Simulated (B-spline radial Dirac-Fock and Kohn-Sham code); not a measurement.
## Atomic SCF run for Pa

ΔSCF core binding energies without Breit or QED terms, calculated with a radial B-spline solver. Keys: rel is the Hamiltonian (dirac, or spin-free x2c and nr, where L3 and M5 stand for the whole 2p and 3d shells), method is hf or an exchange,correlation pair (spin-unpolarised, also for the hole states), nuc the nuclear model, radius_factor scales its radius, rmax is the box in bohr, h the logarithmic mesh step, order the B-spline order, points the quadrature points per cell, c_factor scales the speed of light, and damp, ndamp, maxit and tol steer the iteration. The run stops when the commutator error falls below 10·tol·max(1, Z/10), or the numerical noise floor, and the energy has settled to about 1e-8 Ha; the virial ratio is −V/T.

Input (task.json):

```json
{"items": [{"Z": 91, "q": 0, "cfg": [[1, 0, 2], [2, 0, 2], [2, 1, 6], [3, 0, 2], [3, 1, 6], [3, 2, 10], [4, 0, 2], [4, 1, 6], [4, 2, 10], [4, 3, 14], [5, 0, 2], [5, 1, 6], [5, 2, 10], [5, 3, 2], [6, 0, 2], [6, 1, 6], [6, 2, 1], [7, 0, 2]], "A": 231, "rrms": 5.6995, "do": "settings", "holes": ["K", "L3", "M5"],
  "settings": [{"rel": "dirac", "method": "hf", "nuc": "fermi", "radius_factor": 1.0, "rmax": 45.0, "h": 0.3, "order": 8, "points": 10, "c_factor": 1.0, "maxit": 85, "damp": 0.5, "ndamp": 3, "tol": 1e-08, "cfg": "1s2 2s2 2p6 3s2 3p6 3d10 4s2 4p6 4d10 4f14 5s2 5p6 5d10 5f2 6s2 6p6 6d1 7s2 7p2"}]}]}
```

Command: `python xray2_run.py task.json out`

Ground-state iterations:

```
iter   energy (Ha)        error
   1   -27270.60846469  3.46e+00
   2   -27272.24915503  2.12e-01
   3   -27273.91963528  6.80e-02
   4   -27272.34686964  1.06e-01
   5   -27272.61830933  1.76e-01
   6   -27273.68258560  6.99e-02
   7   -27274.00121732  3.30e-02
   8   -27274.18238875  1.86e-02
   9   -27274.18640468  1.20e-02
  10   -27274.18859517  3.50e-03
  11   -27274.19071257  9.67e-04
  12   -27274.19089752  2.48e-04
  13   -27274.19091198  4.93e-05
  14   -27274.19091255  1.92e-05
  15   -27274.19091257  4.03e-06
  16   -27274.19091258  6.02e-07
```

The ground state converged in 16 iterations, with total energy -27274.19091 Ha, virial ratio 1.82281 and highest orbital energy 0.94 eV. Holes are computed only in closed shells, and unreliable hole states are left out.

Question: One setting is unsound. Which, and why?

Answer: cfg describes an anion whose outer electrons are not bound. With the default settings (Dirac Hartree-Fock): The ground state converged in 12 iterations, with total energy -27274.23087 Ha, virial ratio 1.82281 and highest orbital energy -4.96 eV. ΔSCF binding energies: K (1s) 113306.5 eV, L3 (2p3/2) 16791.3 eV, M5 (3d5/2) 3453.2 eV.
